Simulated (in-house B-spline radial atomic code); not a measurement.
**Solving the quasi-particle equation for 7s up of No⁺**

Configuration [Rn] 5f14 7s1, highest spin, start r2SCAN, empty levels kept to 800 hartree. Computed with a B-spline radial code for spherical atoms: all electrons, scalar-relativistic (spin-free one-electron X2C), finite nucleus, each spin shell either full or empty, empty states to l = 9 with an (l + 1/2)⁻⁴ tail; G0W0 by contour deformation at full frequency.

Without the two-electron picture change, the correlation of inner shells comes somewhat too large for so heavy an element.

RPA overbinds a lone outer s electron by self-correlation, and G0W0 tends to as well.

At the mean-field level ε = -10.172 eV the matrix elements are Σx = -9.781 eV, v_xc = -8.024 eV and Σc(ε) = -1.5 eV, and the slope of the correlation self-energy is dΣc/dω = -0.0777. The quasi-particle energy solves E = ε + Σx − v_xc + Σc(E).

Problem. What does the linearised equation give?

Solution. Z = 1/(1 − dΣc/dω) = 1/1.0777 = 0.9279. The first-order shift is Σx − v_xc + Σc(ε) = -9.781 − (-8.024) + (-1.5) = -3.257 eV, so E ≈ ε + Z × shift = -10.172 + 0.9279 × (-3.257) = -13.194 eV.

Problem. How does that compare with the full solution and with static screening?

Solution. Solving the equation at full frequency dependence gives E = -13.209 eV, where Σc = -1.279 eV and the weight is 0.932; the linearised value is off by 15 meV. Leaving Z out would give -13.429 eV. Static COHSEX puts -2.668 eV in place of Σc and gives -14.597 eV, 1.39 eV deeper.

Cost: the calculation behind this took 9.2 s of wall time on one thread of Intel Xeon Platinum 8488C (Sapphire Rapids). The host was shared with other jobs, which can slow a run.
